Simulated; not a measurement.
TcO3Br (TcBrO3) was relaxed with r2SCAN-D4 (def2-SVP) in these states: charge +1 doublet, neutral singlet. The geometries follow in no particular order.

In the def2 sets Tc takes a core potential; there is no spin–orbit coupling.

A:

```xyz
5

Tc    0.047   -0.026    0.175
O    -0.704   -1.195    1.083
O     1.436   -0.654   -0.600
O     0.439    1.267    1.139
Br   -1.217    0.608   -1.797
```

B:

| atom | x (Å) | y (Å) | z (Å) |
| --- | --- | --- | --- |
| Tc1 | 0.0310 | 0.1005 | 0.0977 |
| O2 | 1.3583 | -0.3889 | 0.9951 |
| O3 | 0.3778 | 1.5423 | -0.6817 |
| O4 | -1.2875 | 0.3100 | 1.1099 |
| Br5 | -0.4795 | -1.5639 | -1.5210 |

Problem. Judge from the bond lengths which geometry belongs to which state (an estimate).

Solution. A is the charge +1 doublet (Tc1–Br5 2.426 Å, Tc1–O3 1.710 Å, Tc1–O4 1.660 Å); B is the neutral singlet (Tc1–Br5 2.377 Å, Tc1–O3 1.675 Å, Tc1–O4 1.675 Å).

The restricted singlet is unstable towards broken spin symmetry in Hartree–Fock (as tested in another run); at r2SCAN-D4/def2-SVP this wasn't settled.

Timing: of two timed runs behind this (r2SCAN-D4/def2-SVP relaxation; inputs of 5 atoms), the shorter needed 36 s of wall time and the longer 9.5 min, on 2 threads of Arm Neoverse V1. The hosts were shared, so the times are rough. The program was a development build.
